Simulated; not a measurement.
Reaction (homolysis of the Cl–Ge bond): `N#[C][GeH]([Cl])[Cl]` → Cl• + `N#[C][GeH][Cl]`•

Isolated molecules relaxed with PBE0-D4/def2-TZVP; ΔE leaves out vibrations. CCSD(T)/CBS is the MP2 limit (def2-TZVPP, def2-QZVPP) plus CCSD(T) − MP2 in def2-TZVPP, frozen cores. This one scheme is used for every species, atoms too. DFT in def2-TZVPP. B3LYP here is the variant with VWN-RPA as its local correlation; programs differ in this. HSE06 is defined as in plane-wave codes. Open shells (•) are unrestricted, without spin–orbit coupling. Spin–orbit coupling would lower the free atoms: a little for Cl. Bonds to Ge are less sure, by a few kJ/mol each and by 10 to 20 or more in all where they break to atoms, as the def2 sets lack core-valence functions. Scalar relativity is left out up to krypton.

```tsv
level	ΔE (kcal/mol)	difference from CCSD(T)/CBS
r2SCANh-D4	94.2	-4.4
HSE06-D4	95.3	-3.3
CAM-B3LYP-D4	93.1	-5.5
revPBE	88.7	-9.9
BLYP	86.5	-12.1
PBE0	94.0	-4.6
B3LYP	89.1	-9.5
CAM-B3LYP	91.6	-7.0
LC-ωPBE	93.8	-4.8
RPA@PBE/def2-TZVPP	87.4	-11.2
MP2/def2-SVP	95.8	-2.8
HF/def2-TZVPP	70.6	-28.0
SCS-MP2/def2-TZVPP	99.6	1.0
CCSD/def2-TZVPP	92.9	-5.7
HF/def2-QZVPP	70.4	-28.2
MP2/CBS(def2)	105.6	7.0
CCSD(T)/CBS	98.6	0
```

Largest T1 diagnostic among the species: 0.017.

From BLYP to BHLYP (50 % exact exchange), in def2-TZVPP and without D4, ΔE moves by +2.5 kcal/mol. The D4 term adds +2.5 kcal/mol with B3LYP and +1.4 kcal/mol with PBE0; it sums over pairs of atoms, weighted by their polarisabilities, and B3LYP, whose exchange is more repulsive, gets the larger term.

CCSD(T)/CBS has its own doubt, a few kJ/mol and more with outer-core shells, so smaller differences from it don't rank the levels.

Wall-clock times of runs on species here (5 to 6 atoms): LC-wPBE/def2-TZVPP single point (2 runs), 0.9 to 2.4 s each; CAM-B3LYP-D4/def2-TZVPP single point (2 runs), 1.2 to 2.9 s each; r2SCANh-D4/def2-TZVPP single point (2 runs), 1.6 to 4.3 s each; CCSD(T)/def2-SVP single point (2 runs), 1.8 to 5.5 s each; PBE0-D4/def2-TZVP relaxation (2 runs), 7.5 to 18 s each; CCSD(T)/def2-TZVPP single point (2 runs), 27 to 62 s each. They ran on 4 threads of AMD EPYC 9R45 or Intel Xeon at 2.6 GHz. The hosts were shared, so the times are rough. The program was a development build.
